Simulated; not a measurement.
`C=[N][GeH]([F])[Cl]` + `F[SiH3]` → `F[SiH2][GeH]([F])[Cl]` + `C=N`  (formal exchange of groups at a Ge–N bond)

Gas-phase electronic energies from the program, PBE0-D4/def2-TZVP geometries. CCSD(T)/CBS is the MP2 limit (def2-TZVPP, def2-QZVPP) plus CCSD(T) − MP2 in def2-TZVPP, frozen cores. This one scheme is used for every species. Functionals use def2-TZVPP. B3LYP here is the variant with VWN-RPA as its local correlation; programs differ in this. For Ge outer-core shells are correlated without core-valence functions, which leaves a few kJ/mol of doubt a bond. Scalar relativity is left out up to krypton. One conformer a species, not always the lowest.

`C=[N][GeH]([F])[Cl]`:

Cartesian coordinates in Å:
```
C -0.062 1.559 0.072
N 0.745 0.643 -0.238
Ge 0.289 -1.125 -0.058
F 0.300 -1.782 -1.651
Cl -1.714 -1.373 0.672
H 0.247 2.602 -0.053
H -1.076 1.398 0.464
H 1.272 -1.922 0.792
```

`F[SiH3]`:

```xyz
5

F    -0.293    1.209    0.940
Si    0.008   -0.031   -0.024
H    -0.947   -1.117    0.302
H     1.401   -0.476    0.209
H    -0.169    0.415   -1.426
```

`F[SiH2][GeH]([F])[Cl]`:

Cartesian coordinates in Å:
```
F 0.456 2.209 -0.015
Si -0.648 1.074 0.177
Ge 0.418 -1.059 -0.079
F 1.558 -1.254 1.218
Cl 1.577 -1.051 -1.883
H -1.236 1.192 1.532
H -1.688 1.226 -0.869
H -0.437 -2.336 -0.081
```

`C=N`:

```xyz
5

C     0.291   -0.032   -0.258
N    -0.434    0.625    0.536
H     0.193   -1.106   -0.454
H     1.081    0.489   -0.803
H    -1.130    0.024    0.979
```

```tsv
level	ΔE (kcal/mol)	difference from CCSD(T)/CBS
PBE-D4	0.3	-3.7
r2SCAN-D4	3.0	-1.0
PBE0-D4	1.3	-2.7
B3LYP-D4	2.6	-1.4
ωB97X-V	3.6	-0.4
ωB97M-V	3.6	-0.4
B2PLYP	4.4	0.4
PBE	0.2	-3.8
r2SCAN	2.9	-1.1
PBE0	1.2	-2.8
B3LYP	2.4	-1.6
HF/def2-TZVPP	6.4	2.4
MP2/def2-TZVPP	6.9	2.9
SCS-MP2/def2-TZVPP	6.7	2.7
CCSD/def2-TZVPP	4.7	0.7
CCSD(T)/def2-TZVPP	4.9	0.9
HF/def2-QZVPP	6.4	2.4
MP2/def2-QZVPP	6.3	2.3
SCS-MP2/def2-QZVPP	6.2	2.2
HF/CBS(def2)	6.4	2.4
MP2/CBS(def2)	5.9	1.9
CCSD/CBS(def2)	3.8	-0.2
CCSD(T)/CBS	4.0	0
```

Largest T1 diagnostic among the species: 0.012.

From PBE to PBE0 (25 % exact exchange), in def2-TZVPP and without D4, ΔE moves by +1.1 kcal/mol.

CCSD(T)/CBS has its own doubt, a few kJ/mol and more with outer-core shells, so smaller differences from it don't rank the levels.

Wall-clock times of runs on species here (5 to 8 atoms): PBE-D4/def2-TZVPP single point (4 runs), 0.65 to 2.7 s each on 2 to 4 threads; B3LYP-D4/def2-TZVPP single point (4 runs), 0.85 to 6 s each on 2 to 4 threads; B97M-V/def2-TZVPP single point (3 runs), 2.8 to 3.2 s each on 2 to 4 threads; PBE0-D4/def2-TZVP vibrational analysis (3 runs), 7.5 to 76 s each on 2 to 4 threads; CCSD(T)/def2-QZVPP single point (2 runs), 13 to 21 s each on 2 threads; CCSD(T)/def2-TZVPP single point (4 runs), 1.4 s to 3.8 min each on 2 to 4 threads. They ran on Arm Neoverse V1 or Intel Xeon 6975P-C (where recorded). Some hosts were shared, so the times are rough. The program was a development build.
